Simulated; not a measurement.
Mo(NCO)F5 (MoCNOF5). Charge 0, multiplicity 1. Geometry PBE-D4/def2-SVP.

Cartesian coordinates in Å:
```
Mo 0.072 0.082 0.820
N -0.096 -0.115 -1.097
C -0.202 -0.234 -2.312
O -0.304 -0.348 -3.476
F 0.231 0.273 2.656
F -1.764 -0.038 1.025
F 1.913 0.209 0.679
F -0.066 1.923 0.675
F 0.215 -1.751 1.030
```

In the def2 sets Mo takes a core potential, while STO-3G treats all electrons; there is no spin–orbit coupling. B3LYP takes the VWN-RPA correlation.

Problem. Estimate the orbital energies around the gap (eV) with HF/STO-3G, PBE-D4/def2-TZVP, PBE-D4/def2-TZVPD, B97M-V/def2-TZVP, B3LYP-D4/def2-TZVP.

Solution. 
| orbital | HF/STO-3G | PBE-D4/def2-TZVP | PBE-D4/def2-TZVPD | B97M-V/def2-TZVP | B3LYP-D4/def2-TZVP |
| --- | --- | --- | --- | --- | --- |
| HOMO−9 | -13.61 | -11.34 | -11.34 | -12.03 | -13.14 |
| HOMO−8 | -12.46 | -10.87 | -10.86 | -11.56 | -12.64 |
| HOMO−7 | -12.43 | -10.86 | -10.86 | -11.52 | -12.63 |
| HOMO−6 | -12.43 | -10.86 | -10.86 | -11.52 | -12.63 |
| HOMO−5 | -12.33 | -10.83 | -10.83 | -11.48 | -12.62 |
| HOMO−4 | -12.26 | -10.38 | -10.38 | -11.03 | -12.15 |
| HOMO−3 | -11.75 | -10.38 | -10.38 | -11.03 | -12.15 |
| HOMO−2 | -11.75 | -10.25 | -10.24 | -10.88 | -12.02 |
| HOMO−1 | -9.46 | -8.92 | -8.91 | -9.35 | -10.20 |
| HOMO | -9.46 | -8.92 | -8.91 | -9.35 | -10.20 |
| LUMO | 1.55 | -6.04 | -6.03 | -6.23 | -5.93 |
| LUMO+1 | 1.55 | -6.04 | -6.03 | -6.23 | -5.93 |
| LUMO+2 | 2.04 | -5.86 | -5.85 | -6.04 | -5.67 |
| LUMO+3 | 8.18 | -1.65 | -1.66 | -1.63 | -1.33 |
| LUMO+4 | 8.95 | -1.29 | -1.33 | -1.27 | -0.98 |
| LUMO+5 | 9.12 | -0.81 | -1.00 | -0.53 | -0.41 |

Run times: 5 timed runs behind this (inputs of 9 atoms) needed 0.85 to 11 s of wall time each (median 9 s), on 2 threads of AMD EPYC 7R13, plus one NVIDIA H100 GPU for 4 of the runs. Of these: PBE-D4/def2-TZVPD single point, 4.9 s on one NVIDIA H100 GPU, with 2 threads; PBE-D4/def2-TZVP single point, 11 s on one NVIDIA H100 GPU, with 2 threads. This isn't a like-for-like benchmark. The hosts and some GPUs were shared with other jobs. The program was a development build.
